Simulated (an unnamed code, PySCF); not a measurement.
cadmium atom (Cd), singlet (core potentials on Cd). Base run: CASSCF(4,6)/def2-SVP in PySCF.

The PySCF input:
```python
from pyscf import gto, scf, mcscf
import numpy

mol = gto.M(
    atom='''
Cd    0.000000    0.000000    0.000000
''',
    basis='def2-svp',
    ecp={'Cd': 'def2-svp'},
    charge=0,
    spin=0,
    verbose=4,
)

mf = scf.RHF(mol)
mf.kernel()
mc = mcscf.CASSCF(mf, 6, 4)
mc.fix_spin_(ss=0.0)
mc.kernel()
occ = numpy.linalg.eigvalsh(mc.fcisolver.make_rdm1(mc.ci, mc.ncas, mc.nelecas))[::-1]
ss = mc.fcisolver.spin_square(mc.ci, mc.ncas, mc.nelecas)[0]
print('natural occupations', occ.round(4), ' <S^2>', round(ss, 4))
```

Programs used: unnamed code, PySCF; a row that names a program was run with it.

Each row names what was changed in the base input (with any setting that the change needs).

| change | ΔE vs base (kcal/mol) | natural occupations | <S^2> of the state | outcome |
|---|---|---|---|---|
| base | 0.000 | 2.00 1.90 0.03 0.03 0.03 0.00 | 0.00 | converged |
| active space = 6 electrons, 7 orbitals | -1.52 | 2.00 2.00 1.90 0.04 0.03 0.03 0.00 | 0.00 | converged |
| fix_spin_ = off | 0.000 | 2.00 1.90 0.03 0.03 0.03 0.00 | 0.00 | converged |
| code = unnamed; correction = SC-NEVPT2, all electrons | -214.9 | - | - | converged |
| state_average = 2 states | 2.86 | - | - | converged |
| correction = SC-NEVPT2 | -214.9 | 2.00 1.90 0.03 0.03 0.03 0.00 | 0.00 | converged |
| active space = 6 electrons, 5 orbitals | - | - | - | not converged |
| orbitals = fixed (CASCI); correction = SC-NEVPT2 | ? | ? | 0.00 | converged |
| active space = 10 electrons, 9 orbitals | ? | ? | 0.00 | converged |
| conv_tol = 1e-5 | 0.003 | 2.00 1.90 0.03 0.03 0.03 0.00 | 0.00 | converged |
| active space = 2 electrons, 2 orbitals | ? | ? | 0.00 | converged |

Fill in the missing entries.


- orbitals = fixed (CASCI); correction = SC-NEVPT2, ΔE vs base (kcal/mol): -210.1
- orbitals = fixed (CASCI); correction = SC-NEVPT2, natural occupations: 2.00 1.93 0.02 0.02 0.02 0.00
- active space = 10 electrons, 9 orbitals, ΔE vs base (kcal/mol): -4.99
- active space = 10 electrons, 9 orbitals, natural occupations: 2.00 2.00 2.00 2.00 1.91 0.04 0.04 0.03 0.00
- active space = 2 electrons, 2 orbitals, ΔE vs base (kcal/mol): 11.45
- active space = 2 electrons, 2 orbitals, natural occupations: 1.95 0.05

Active orbitals are taken around the Fermi level unless the row says otherwise; CASSCF can end in different local minima, and two programs can end on different orbitals. State-averaged rows give the lowest state.

The unnamed code warned in this series: other orbitals give a lower active-space energy.
